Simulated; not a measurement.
Computed with an electronic-structure code on PBE0-D4/def2-TZVP structures; ΔE is electronic, products minus reactants. CCSD(T)/CBS is the MP2 limit (def2-TZVPP, def2-QZVPP) plus CCSD(T) − MP2 in def2-TZVPP, frozen cores. DFT in def2-TZVPP. B3LYP here is the variant with VWN-RPA as its local correlation; programs differ in this. def2 core potentials past Kr. For Ge, Sn outer-core shells are correlated without core-valence functions, which leaves a few kJ/mol of doubt a bond. Scalar relativity is left out up to krypton. Each species was taken in one conformer, which may not be the lowest.

Consider the ligand exchange at the Si–C bond: `C[CH]([SiH3])[SnH3]` + `[NH2][GeH2][OH]` → `[OH][GeH2][NH][SiH3]` + `C[CH2][SnH3]`.

(1) Is it downhill or uphill in electronic energy at CCSD(T)/CBS, and by how much? (Best estimate.)

(2) What do these levels give: r2SCAN-D4, ωB97M-V, PBE0, B3LYP, HF/def2-TZVPP, MP2/def2-TZVPP, CCSD/def2-TZVPP, CCSD(T)/def2-TZVPP, HF/def2-QZVPP, MP2/def2-QZVPP, SCS-MP2/def2-QZVPP, MP2/CBS(def2)? (Estimate.)

Largest T1 diagnostic among the species: 0.012.

Results:

(1) The calculation gave: Downhill: ΔE = -61.1 kJ/mol.

(2) The program gave: r2SCAN-D4 -61.5, ωB97M-V -62.9, PBE0 -61.3, B3LYP -70.3, HF/def2-TZVPP -80.5, MP2/def2-TZVPP -63.3, CCSD/def2-TZVPP -66.3, CCSD(T)/def2-TZVPP -63.9, HF/def2-QZVPP -80.8, MP2/def2-QZVPP -61.7, SCS-MP2/def2-QZVPP -65.8, MP2/CBS(def2) -60.5 kJ/mol.

The D4 term adds +5.0 kJ/mol with B3LYP and +2.8 kJ/mol with PBE0; it sums over pairs of atoms, weighted by their polarisabilities, and B3LYP, whose exchange is more repulsive, gets the larger term. In def2-TZVPP, CCSD(T) changes the Hartree–Fock value by +16.7 kJ/mol (the triples alone add +2.5 kJ/mol) and MP2 changes it by +17.3 kJ/mol.

Wall times of runs on species here (8 to 14 atoms): PBE0-D4/def2-TZVPP single point (4 runs), 1.6 to 3 s each on 2 to 4 threads, plus one NVIDIA H100 GPU for one of the runs; PBE0-D4/def2-TZVP vibrational analysis (2 runs), 83 to 89 s each on 2 to 4 threads. They ran on various AMD EPYC and Arm Neoverse processors. The hosts and some GPUs were shared with other jobs. The program was a development build.
